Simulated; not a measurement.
All-electron atom: Es II in [Hg] 5f11 6p5 7s1 7p1 (not the ground configuration). All-electron calculation, Dirac Kohn-Sham, LDA (Slater exchange, Perdew-Wang correlation), spin-unpolarised, spherical densities, point nucleus; open shells fill j = l - 1/2 first. Program: a radial shooting solver on a logarithmic mesh with Libxc functionals.

Spin-orbit splittings of the eigenvalues, e(l+1/2) - e(l-1/2), with zeta = 2 splitting/(2l+1) and mean radii in bohr:

| shell | occ. | splitting (eV) | zeta (eV) | <r> j=l-1/2 | <r> j=l+1/2 |
|---|---|---|---|---|---|
| 2p | 6 | 5552 | 3701 | 0.04025 | 0.05149 |
| 3p | 6 | 1304 | 869.3 | 0.1229 | 0.1430 |
| 3d | 10 | 252.2 | 100.9 | 0.1227 | 0.1285 |
| 4p | 6 | 352.6 | 235.1 | 0.2809 | 0.3196 |
| 4d | 10 | 62.84 | 25.13 | 0.3134 | 0.3245 |
| 4f | 14 | 17.34 | 4.955 | 0.3077 | 0.3130 |
| 5p | 6 | 91.01 | 60.67 | 0.5958 | 0.6777 |
| 5d | 10 | 13.44 | 5.377 | 0.7430 | 0.7713 |
| 5f | 11 | 1.820 | 0.5201 | 1.114 | 1.154 |
| 6p | 5 | 14.28 | 9.523 | 1.416 | 1.681 |
| 6d | 0 | 0.8221 | 0.3288 | 2.579 | 2.735 |
| 6f | 0 | 0.006918 | 0.001977 | 9.455 | 9.527 |
| 7p | 1 | 1.460 | 0.9734 | 4.026 | 4.661 |

The run behind this took 0.25 s on one thread of Arm Neoverse V2. The host was shared with other jobs.
